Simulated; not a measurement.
Question: Name a neutral molecule of Al, C, S and H with LUMO energy (ωB97M-V/def2-TZVPP) between 0.55 and 0.85 eV and LUMO energy (PBE/def2-TZVPP) between -1.85 and -1.55 eV (PBE0-D4/def2-TZVP geometry).

Answer: `[CH3][AlH][SH]` (0.68 eV, -1.68 eV); `[CH3][AlH][S]C` (0.77 eV, -1.57 eV); `C[CH2][AlH][SH]` (0.68 eV, -1.68 eV); `C[CH](C)[AlH][SH]` (0.62 eV, -1.74 eV). Other molecules can fit too; these were computed, each in one conformer that needn't be the lowest.

Wall times of runs on species here: PBE0-D4/def2-TZVP vibrational analysis (4 runs), 2.4 to 6.4 min each. They ran on 2 to 4 threads of Arm Neoverse V1 (where recorded). Some shared hosts; development build.
